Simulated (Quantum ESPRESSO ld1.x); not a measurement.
All-electron atom: Rn XXXVII in [Kr] 4d10 5s2 5p2 (not the ground configuration). Calculated with ld1.x of Quantum ESPRESSO 7.5: scalar-relativistic Kohn-Sham, LDA (Slater exchange, Perdew-Wang correlation), spin-polarised, spherical densities, point nucleus; open shells are filled with parallel spins first.

Radial electron density D(r) = 4 pi r^2 rho(r):

```
   r/bohr * D(r) (the largest magnitude, 167, reaches the edge; | marks zero)
 0.002405 |               *
 0.002755 |                 *
 0.003131 |                    *
 0.003559 |                       *
 0.004045 |                          *
 0.004597 |                             *
 0.005225 |                                *
 0.005938 |                                  *
 0.006749 |                                    *
 0.007732 |                                      *
 0.008788 |                                       *
 0.009988 |                                       *
  0.01135 |                                       *
   0.0129 |                                      *
  0.01466 |                                    *
  0.01667 |                                   *
  0.01894 |                                   *
   0.0217 |                                   *
  0.02467 |                                     *
  0.02803 |                                         *
  0.03186 |                                             *
  0.03621 |                                                  *
  0.04116 |                                                     *
  0.04678 |                                                      *
  0.05317 |                                                     *
  0.06091 |                                                 *
  0.06923 |                                             *
  0.07868 |                                           *
  0.08943 |                                           *
   0.1016 |                                              *
   0.1155 |                                                 *
   0.1313 |                                                  *
   0.1492 |                                             *
    0.171 |                                    *
   0.1943 |                           *
   0.2208 |                      *
    0.251 |                     *
   0.2853 |                       *
   0.3242 |                        *
   0.3685 |                     *
   0.4188 |                *
   0.4798 |          *
   0.5453 |       *
   0.6198 |    *
   0.7044 |   *
   0.8006 | *
     0.91 |*
    1.034 *
    1.175 *
    1.347 *
    1.531 *
     1.74 *
```

D(r) has 4 maxima, at r = 0.00975, 0.0464, 0.125, 0.314 bohr, and minima at 0.0191, 0.0819, 0.237 bohr, inside which lie 1.85, 10.93, 28.92 electrons.

Run time: the calculation behind this took 0.87 s (wall time) on one thread (processor not recorded).
